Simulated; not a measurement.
Neutral flerovium, 114 electrons, occupied as [Rn] 5f12 6d10 7s2 7p4 (a chosen configuration; the ground configuration is not known).

Calculated with a radial shooting solver on a logarithmic mesh with Libxc functionals: scalar-relativistic Kohn-Sham, PBE, spin-polarised, spherical densities, point nucleus; open shells are filled with parallel spins first (spin-orbit coupling, left out, can overturn this in heavy ions).

Energy parts (eV):
part                       energy
total                 -1345008.73
kinetic                1856464.41
electron-nucleus      -3653301.21
Hartree                 471087.24
exchange-correlation    -19259.16

Orbitals (lengths in bohr, moments of r in powers of bohr; r(90%) holds 90 % of the orbital's charge):
orbital,occ.,eigenvalue (eV),r(90%),<r^2>
1s up,1,-203945.1,0.0180,0.0001291
1s down,1,-203945.0,0.0180,0.0001291
2s up,1,-41956.47,0.0626,0.001877
2s down,1,-41956.44,0.0626,0.001877
2p up,3,-30750.71,0.0669,0.002035
2p down,3,-30750.66,0.0669,0.002035
3s up,1,-11309.45,0.153,0.01232
3s down,1,-11308.86,0.153,0.01232
3p up,3,-8336.569,0.172,0.01527
3p down,3,-8335.882,0.172,0.01527
3d up,5,-6668.843,0.164,0.01310
3d down,5,-6668.279,0.164,0.01310
4s up,1,-3282.809,0.316,0.05509
4s down,1,-3282.387,0.316,0.05509
4p up,3,-2325.013,0.362,0.07158
4p down,3,-2324.688,0.361,0.07157
4d up,5,-1691.067,0.381,0.07730
4d down,5,-1690.696,0.381,0.07728
4f up,7,-1112.005,0.373,0.06949
4f down,7,-1111.418,0.373,0.06948
5s up,1,-890.0176,0.610,0.2107
5s down,1,-888.4930,0.609,0.2105
5p up,3,-569.9781,0.716,0.2879
5p down,3,-568.0886,0.715,0.2877
5d up,5,-336.1979,0.815,0.3647
5d down,5,-334.2208,0.815,0.3648
6s up,1,-183.7776,1.21,0.8274
6s down,1,-182.4566,1.21,0.8306
5f up,7,-122.4317,0.980,0.4991
5f down,5,-120.5474,0.982,0.5010
6p up,3,-91.8034,1.52,1.284
6p down,3,-91.0465,1.52,1.289
6d up,5,-26.5173,2.09,2.322
6d down,5,-26.0036,2.08,2.305
7s up,1,-21.1590,2.88,4.498
7s down,1,-20.3028,2.85,4.436
7p up,3,-5.6183,4.54,10.67
7p down,1,-4.4943,4.70,11.25

The highest occupied level is 7p down at -4.494 eV. The density falls to 0.001 e/bohr^3 at r = 4.93 bohr. Spin moment in Bohr magnetons: 4.

Timing: the calculation behind this took 0.42 s of wall time on one thread (processor not recorded).
